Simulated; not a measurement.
Values are calculated unless marked as measured or tabulated.
Db2+, configuration [Rn] 5f14 6d(3/2: 1, 5/2: 0) 7s2 (not the ground configuration).

Code: a radial shooting solver on a logarithmic mesh with Libxc functionals. Model: Dirac Kohn-Sham, PBE, spin-unpolarised, spherical densities, finite nucleus; Fermi nuclear charge, rms radius 5.96 fm (estimated from 0.836 A^(1/3) + 0.57 fm).

Energy parts (hartree):
| part | energy |
|---|---|
| total | -39718.4200 |
| kinetic | 53122.4062 |
| electron-nucleus | -106628.9974 |
| Hartree | 14404.7612 |
| exchange-correlation | -616.5900 |

Orbitals (lengths in bohr, moments of r in powers of bohr; r(90%) holds 90 % of the orbital's charge):
| orbital | occ. | eigenvalue (hartree) | <r^2> | <r^4> | <r> | r(90%) |
|---|---|---|---|---|---|---|
| 1s1/2 | 2 | -5920.101 | 0.0001759 | 9.346e-08 | 0.01106 | 0.0208 |
| 2s1/2 | 2 | -1166.965 | 0.002528 | 0.00001173 | 0.04547 | 0.0729 |
| 2p1/2 | 2 | -1133.137 | 0.001673 | 6.344e-06 | 0.03592 | 0.0621 |
| 2p3/2 | 4 | -854.8912 | 0.002825 | 0.00001576 | 0.04810 | 0.0784 |
| 3s1/2 | 2 | -307.0942 | 0.01652 | 0.0004183 | 0.1195 | 0.177 |
| 3p1/2 | 2 | -290.9777 | 0.01457 | 0.0003433 | 0.1111 | 0.169 |
| 3p3/2 | 4 | -224.7053 | 0.02056 | 0.0006625 | 0.1328 | 0.199 |
| 3d3/2 | 4 | -199.4377 | 0.01516 | 0.0004048 | 0.1136 | 0.177 |
| 3d5/2 | 6 | -187.2399 | 0.01671 | 0.0004822 | 0.1197 | 0.185 |
| 4s1/2 | 2 | -84.68165 | 0.07477 | 0.007998 | 0.2570 | 0.368 |
| 4p1/2 | 2 | -77.00099 | 0.07317 | 0.007838 | 0.2531 | 0.367 |
| 4p3/2 | 4 | -58.62222 | 0.09801 | 0.01391 | 0.2937 | 0.423 |
| 4d3/2 | 4 | -46.58207 | 0.09431 | 0.01356 | 0.2861 | 0.423 |
| 4d5/2 | 6 | -43.42507 | 0.1016 | 0.01568 | 0.2974 | 0.438 |
| 4f5/2 | 6 | -27.56868 | 0.08959 | 0.01373 | 0.2781 | 0.425 |
| 4f7/2 | 8 | -26.66715 | 0.09290 | 0.01470 | 0.2834 | 0.433 |
| 5s1/2 | 2 | -20.80626 | 0.2983 | 0.1240 | 0.5163 | 0.727 |
| 5p1/2 | 2 | -17.51944 | 0.3140 | 0.1396 | 0.5285 | 0.750 |
| 5p3/2 | 4 | -12.55430 | 0.4206 | 0.2509 | 0.6120 | 0.869 |
| 5d3/2 | 4 | -7.75664 | 0.4944 | 0.3638 | 0.6599 | 0.956 |
| 5d5/2 | 6 | -7.03333 | 0.5362 | 0.4290 | 0.6872 | 0.996 |
| 5f5/2 | 6 | -1.61890 | 0.9332 | 1.642 | 0.8853 | 1.38 |
| 5f7/2 | 8 | -1.49608 | 0.9905 | 1.874 | 0.9109 | 1.42 |
| 6s1/2 | 2 | -3.75807 | 1.380 | 2.716 | 1.112 | 1.58 |
| 6p1/2 | 2 | -2.71021 | 1.658 | 4.038 | 1.215 | 1.74 |
| 6p3/2 | 4 | -1.86506 | 2.428 | 8.772 | 1.470 | 2.12 |
| 6d3/2 | 1 | -0.75763 | 4.882 | 39.53 | 2.060 | 3.10 |
| 6d5/2 | 0 | -0.70016 | 5.478 | 49.66 | 2.183 | 3.29 |
| 7s1/2 | 2 | -0.78498 | 8.330 | 100.0 | 2.734 | 3.90 |

The highest occupied level is 6d3/2 at -20.616 eV. Summed over all electrons, <r^2> = 62.23 bohr^2, which gives a Langevin (diamagnetic) susceptibility term of -49.3 x 10^-6 cm^3/mol. The density falls to 0.001 e/bohr^3 at r = 4.22 bohr.

The run behind this took 0.24 s of wall time on one thread (processor not recorded).
